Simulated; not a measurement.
Reaction (formal exchange of groups at a C–C bond): `CC1(Cl)C=C1` + SiH₄ → `[SiH3]C1(Cl)C=C1` + CH₄

Gas-phase electronic energies from the program, PBE0-D4/def2-TZVP geometries. CCSD(T)/CBS is the MP2 limit (def2-TZVPP, def2-QZVPP) plus CCSD(T) − MP2 in def2-TZVPP, frozen cores. This one scheme is used for every species. DFT in def2-TZVPP. B3LYP here is the variant with VWN-RPA as its local correlation; programs differ in this.

```
          level  ΔE (kcal/mol)  difference from CCSD(T)/CBS
         PBE-D4           -7.6                         -0.3
      r2SCAN-D4           -7.7                         -0.4
        PBE0-D4           -7.0                          0.3
       B3LYP-D4           -7.8                         -0.5
        ωB97X-V           -6.3                          1.0
        ωB97M-V           -7.1                          0.2
            PBE           -7.2                          0.1
         r2SCAN           -7.6                         -0.3
           PBE0           -6.6                          0.7
          B3LYP           -7.0                          0.3
  HF/def2-TZVPP           -5.2                          2.1
CCSD/def2-TZVPP           -6.1                          1.2
  HF/def2-QZVPP           -5.2                          2.1
 MP2/def2-QZVPP           -7.7                         -0.4
   HF/CBS(def2)           -5.2                          2.1
 CCSD/CBS(def2)           -6.9                          0.4
    CCSD(T)/CBS           -7.3                            0
```

Largest T1 diagnostic among the species: 0.011.

The D4 term adds −0.8 kcal/mol with B3LYP and −0.5 kcal/mol with PBE0; it sums over pairs of atoms, weighted by their polarisabilities, and B3LYP, whose exchange is more repulsive, gets the larger term. In def2-TZVPP, CCSD(T) changes the Hartree–Fock value by −1.4 kcal/mol (the triples alone add −0.4 kcal/mol) and MP2 changes it by −2.0 kcal/mol.

CCSD(T)/CBS has its own doubt, a few kJ/mol and more with outer-core shells, so smaller differences from it don't rank the levels.

Wall times of runs on species here (5 to 10 atoms): PBE-D4/def2-TZVPP single point (4 runs), 0.3 to 2.8 s each on 2 to 4 threads; B97M-V/def2-TZVPP single point (3 runs), 1 to 6 s each on 2 to 4 threads; r2SCAN-D4/def2-TZVPP single point (4 runs), 0.6 to 4.9 s each on 2 to 4 threads; CCSD(T)/def2-QZVPP single point (2 runs), 4.8 to 12 s each on 2 threads; PBE0-D4/def2-TZVP relaxation (4 runs), 0.85 to 24 s each on 2 to 4 threads; CCSD(T)/def2-TZVPP single point (4 runs), 0.55 s to 1.9 min each on 2 to 4 threads. They ran on Arm Neoverse V1 or virtual AMD Turin (where recorded). Some hosts were shared, so the times are rough. The program was a development build.
